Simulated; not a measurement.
Program: an electronic-structure code.

input.yaml

```yaml
crystal:
  periodic: [false, false, false]
  atoms:
    - { symbol: B, position_ang: [-1.624486, 0.629557, 0.100347] }
    - { symbol: S, position_ang: [0.016421, 1.305643, 0.077108] }
    - { symbol: C, position_ang: [1.085779, -0.220916, 0.276397] }
    - { symbol: O, position_ang: [0.817146, -1.229781, -0.642954] }
    - { symbol: H, position_ang: [-2.525089, 1.417385, -0.028196] }
    - { symbol: H, position_ang: [-1.797714, -0.552161, 0.240587] }
    - { symbol: H, position_ang: [0.893833, -0.632482, 1.276762] }
    - { symbol: H, position_ang: [2.121945, 0.162699, 0.226947] }
    - { symbol: H, position_ang: [1.012155, -0.879925, -1.526997] }
basis:
  gaussian: { orbitals: cc-pVDZ }
hamiltonian:
  xc: r2scan
neb:
  order_check: false
  images: 7
  f_tol: 0.05
  max_iterations: 8
  max_displacement: 0.5
  optimiser: lbfgs
  final_atoms:
    - { symbol: B, position_ang: [-1.72998739, 0.80271847, 0.1160983] }
    - { symbol: S, position_ang: [-0.04683003, 1.33957029, -0.21923993] }
    - { symbol: C, position_ang: [0.91748602, 0.18097305, 0.75282832] }
    - { symbol: O, position_ang: [1.48208989, -1.18991062, -0.65486126] }
    - { symbol: H, position_ang: [-2.62103294, 1.45774306, -0.3616127] }
    - { symbol: H, position_ang: [-1.909137, -0.18065979, 0.78545719] }
    - { symbol: H, position_ang: [1.33286611, -1.83926187, 0.05500079] }
    - { symbol: H, position_ang: [1.93497947, 0.63855973, 0.66809542] }
    - { symbol: H, position_ang: [0.63955587, -1.20971332, -1.14176512] }
  initial_path:
    images:
      - { positions_ang: [[-1.624486, 0.629557, 0.100347], [0.016421, 1.305643, 0.077108], [1.085779, -0.220916, 0.276397], [0.817146, -1.229781, -0.642954], [-2.525089, 1.417385, -0.028196], [-1.797714, -0.552161, 0.240587], [0.893833, -0.632482, 1.276762], [2.121945, 0.162699, 0.226947], [1.012155, -0.879925, -1.526997]] }
      - { positions_ang: [[-1.62927398, 0.64719629, 0.11807409], [0.00018353, 1.31162575, 0.01601623], [1.0832168, -0.18391493, 0.28642812], [0.84761367, -1.21561314, -0.60809813], [-2.5308514, 1.41034125, -0.04268047], [-1.78830627, -0.50592423, 0.33707614], [0.83853167, -0.7746582, 1.14204686], [2.11271621, 0.20970047, 0.24599934], [1.06615978, -0.89873427, -1.49486117]] }
      - { positions_ang: [[-1.63406196, 0.66483558, 0.13580117], [-0.01605395, 1.3176085, -0.04507555], [1.08065461, -0.14691386, 0.29645924], [0.87808134, -1.20144527, -0.57324226], [-2.53661381, 1.40329751, -0.05716494], [-1.77889855, -0.45968746, 0.43356528], [0.78323033, -0.91683441, 1.00733172], [2.10348742, 0.25670195, 0.26505167], [1.12016457, -0.91754354, -1.46272534]] }
      - { positions_ang: [[-1.63884994, 0.68247487, 0.15352826], [-0.03229142, 1.32359125, -0.10616732], [1.07809241, -0.10991279, 0.30649036], [0.90854901, -1.18727741, -0.53838639], [-2.54237621, 1.39625376, -0.07164941], [-1.76949082, -0.41345069, 0.53005442], [0.727929, -1.05901061, 0.87261658], [2.09425863, 0.30370342, 0.28410401], [1.17416935, -0.93635281, -1.43058951]] }
      - { positions_ang: [[-1.64363792, 0.70011416, 0.17125535], [-0.0485289, 1.329574, -0.1672591], [1.07553022, -0.07291172, 0.31652148], [0.93901667, -1.17310954, -0.50353053], [-2.54813862, 1.38921002, -0.08613388], [-1.7600831, -0.36721392, 0.62654356], [0.67262767, -1.20118681, 0.73790144], [2.08502984, 0.35070489, 0.30315634], [1.22817414, -0.95516208, -1.39845368]] }
      - { positions_ang: [[-1.66522528, 0.72576524, 0.15746608], [-0.04810418, 1.33207307, -0.18025431], [1.03601917, -0.00944053, 0.42559819], [1.07478498, -1.17730981, -0.54136321], [-2.5663622, 1.40634328, -0.15500358], [-1.79734657, -0.32057538, 0.66627197], [0.83768728, -1.36070558, 0.56717628], [2.04751725, 0.4226686, 0.39439111], [1.08101957, -1.01879989, -1.33428154]] }
      - { positions_ang: [[-1.68681265, 0.75141631, 0.14367682], [-0.04767946, 1.33457215, -0.19324952], [0.99650812, 0.05403067, 0.5346749], [1.21055328, -1.18151008, -0.57919589], [-2.58458578, 1.42347654, -0.22387329], [-1.83461005, -0.27393685, 0.70600038], [1.00274689, -1.52022434, 0.39645112], [2.01000466, 0.49463231, 0.48562588], [0.933865, -1.0824377, -1.2701094]] }
      - { positions_ang: [[-1.70840002, 0.77706739, 0.12988756], [-0.04725475, 1.33707122, -0.20624472], [0.95699707, 0.11750186, 0.64375161], [1.34632159, -1.18571035, -0.61702858], [-2.60280936, 1.4406098, -0.29274299], [-1.87187353, -0.22729832, 0.74572878], [1.1678065, -1.67974311, 0.22572596], [1.97249207, 0.56659602, 0.57686065], [0.78671043, -1.14607551, -1.20593726]] }
      - { positions_ang: [[-1.72998739, 0.80271847, 0.1160983], [-0.04683003, 1.33957029, -0.21923993], [0.91748602, 0.18097305, 0.75282832], [1.48208989, -1.18991062, -0.65486126], [-2.62103294, 1.45774306, -0.3616127], [-1.909137, -0.18065979, 0.78545719], [1.33286611, -1.83926187, 0.05500079], [1.93497947, 0.63855973, 0.66809542], [0.63955587, -1.20971332, -1.14176512]] }
  n_images: 5
```

Run as:

```bash
$ dft run input.yaml --threads 2 --pin off --max-ram 3072MiB --backend cpu --events-out ev --progress --plain --runs-dir out
```

Q: What does the program answer?

A: The program refused the input.

```
Error: YAML parse error: error: line 45 column 3: unknown field `n_images`, expected one of images, spring, climbing, order_check, relax_end_points, f_tol, exx_force_gate, max_iterations, max_displacement, density_extrapolation, optimiser, initial_path, freeze_fraction, magnetization_jump, magnetization_bend, levels_near_fermi, parallel_images, constraints, final_atoms
  --> <input>:45:3
   |
43 |       - { positions_ang: [[-1.70840002, 0.77706739, 0.12988756], [-…
44 |       - { positions_ang: [[-1.72998739, 0.80271847, 0.1160983], [-0…
45 |   n_images: 5
   |   ^ unknown field `n_images`, expected one of images, spring, climbing, order_check, relax_end_points, f_tol, exx_force_gate, max_iterations, max_displacement, density_extrapolation, optimiser, initial_path, freeze_fraction, magnetization_jump, magnetization_bend, levels_near_fermi, parallel_images, constraints, final_atoms
```

The r2SCAN/cc-pVDZ path search behind this (9 atoms in its input) lasted 0.02 s of wall time on 2 threads of AMD EPYC 9R45 (Zen 5). The host was shared, so the time is rough. The program was a development build.
